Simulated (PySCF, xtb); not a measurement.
One start, two levels: PbH2, start shape: bent 120.

```xyz
3

Pb    -0.1928    -0.4086    -0.4301
H      0.0109     1.3966    -0.8794
H      0.1819    -0.9880     1.3095
```
Charge 0, spin multiplicity 1.

With GFN2-xTB (xtb) the first stationary point (minimum) lies 0.348 eV below the start; the intended bonds are there, in a shape that is bent, 94°; point group C2v.

Task: What does PBE-D3(BJ)/def2-SVP with def2 ECPs, restricted, density fitting in PySCF give from the same start?

Result: The same connectivity: the first stationary point (minimum) lies 0.422 eV below the start; the intended bonds are there, in a shape that is bent, 90°; point group C2v.
Bonds (Å): Pb1–H2 1.877, Pb1–H3 1.877; angles (°): H2–Pb1–H3 89.5. Spin–orbit coupling is left out, which matters for heavy atoms. Bonds are judged by distance (1.2 times the sum of covalent radii, 1.32 for bridging hydrogen, 1.5 where pieces are held stiffly; atoms across a flat four-ring of two O, N, S or halogen bridges, and doubly bridged s-block atoms, are not joined).
